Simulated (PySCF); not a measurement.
Geometry:
```csv
atom,x (Å),y (Å),z (Å)
Mo1,0.389,-0.001,0.294
O2,0.351,0.007,1.967
O3,1.970,-0.008,-0.252
C4,-0.532,1.730,-0.418
Si5,0.268,3.384,0.025
H6,-0.543,1.630,-1.521
H7,-1.574,1.717,-0.045
H8,0.315,3.546,1.507
H9,1.653,3.432,-0.527
H10,-0.527,4.508,-0.561
C11,-0.551,-1.731,-0.396
Si12,0.080,-3.382,0.272
H13,-1.622,-1.630,-0.136
H14,-0.445,-1.722,-1.497
H15,1.554,-3.488,0.064
H16,-0.227,-3.480,1.729
H17,-0.588,-4.513,-0.445
```

Geometry: PBE0-D3(BJ)/def2-SVP; GIAO shifts from PySCF 2.14, gas phase, scalar relativity only through the core potential, averaged over equivalent atoms.

At KT2/pcSseg-1 (def2-TZVP on Mo) (206 basis functions, 2.7 min wall time on 1 thread of an Intel Xeon, shared host):
| atoms | δ (ppm) |
| --- | --- |
| O2/O3 | 953.7 |
| C4/C11 | 40.3 |
| Si5/Si12 | -60.9 |
| H8/H9/H10/H15/H16/H17 | 4.24 |
| H6/H7/H13/H14 | 1.90 |

Scale: H2O for ¹⁷O (σref 330.66); ¹³C (σref 183.22), ²⁹Si (σref 361.05), ¹H (σref 31.18) vs TMS (reference shieldings calculated alike).

What do these become at PBE0/pcSseg-1 (def2-TZVP on Mo)?

## Answers


```
                atoms  δ at PBE0/pcSseg-1 (def2-TZVP on Mo)  change
                O2/O3                                1048.6   +94.9
               C4/C11                                  40.3    +0.0
             Si5/Si12                                 -61.1    -0.2
H8/H9/H10/H15/H16/H17                                  4.15   -0.09
        H6/H7/H13/H14                                  1.72   -0.18
```

References, each an isolated molecule treated in the same way: ¹⁷O (334.56 ppm) vs H2O; ¹³C (184.41 ppm) and ²⁹Si (351.99 ppm) and ¹H (31.27 ppm) against TMS.

The largest change is at O2/O3 (oxygen bonded to Mo). Cost: 206 basis functions, 2.7 min wall time (2.4 min CPU) on 1 thread of an Intel Xeon, shared host.

Mo is described by an effective core potential, so it has no shielding of its own here; spin–orbit effects on the atoms bonded to it, which can be large, are absent, and the values of these neighbours are rough. Unscaled 17O shifts of doubly bonded oxygen tend to come out too high, by tens of ppm or more. Experimental scales use liquid or dissolved standards, which lie at an offset from isolated H2O (liquid H2O: subtract about 36 ppm).
